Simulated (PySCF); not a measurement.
C₆ coefficients of unlike pairs at PBE

Calculated with PySCF 2.14 from the dipole response of each species, C₆(A,B) = (3/π) ∫ α_A(iu) α_B(iu) du, in atomic units, from isotropic polarisabilities. For ions this is the dispersion term alone; charge-induced terms of lower order in 1/R come first.

```
species                configuration                                                                                              basis      relativity  α (bohr³)  C₆ (like pair)
   Br³⁺       [Ar] 3d10 4s2 4p2 (3P)                                                                          aug-cc-pVTZ-DK (7s6p4d2f)   spin-free X2C      5.969           21.90
   At²⁺  [Xe] 4f14 5d10 6s2 6p3 (4S)  aug-cc-pVQZ-PP with one added diffuse shell each of s, p, d, f, g type with ECP60MDF (8s8p6d4f3g)  core potential      15.98           129.8
   Ge³⁺           [Ar] 3d10 4s1 (2S)                          x2c-TZVPPall with one added diffuse shell each of s, p, d type (7s6p5d1f)   spin-free X2C      5.857           12.66
      B            [He] 2s2 2p1 (2P)                        aug-cc-pVTZ with one added diffuse shell each of s, p, d, f type (6s5p4d3f)            none      23.87           117.1
```

Task: Estimate C₆ for At²⁺ with Br³⁺.

Result: The integral gives 53.15. The combination rule 2 C_A C_B / (C_A α_B/α_A + C_B α_A/α_B) gives 53.07 and the geometric mean 53.31.

No spin-orbit coupling is included, so At²⁺, close to jj coupling, stand for model states.

The other pairs:

```
      pair     C₆
   B, Br³⁺  44.94
   B, Ge³⁺  37.03
   B, At²⁺  112.7
Ge³⁺, Br³⁺  16.29
Ge³⁺, At²⁺  40.12
```
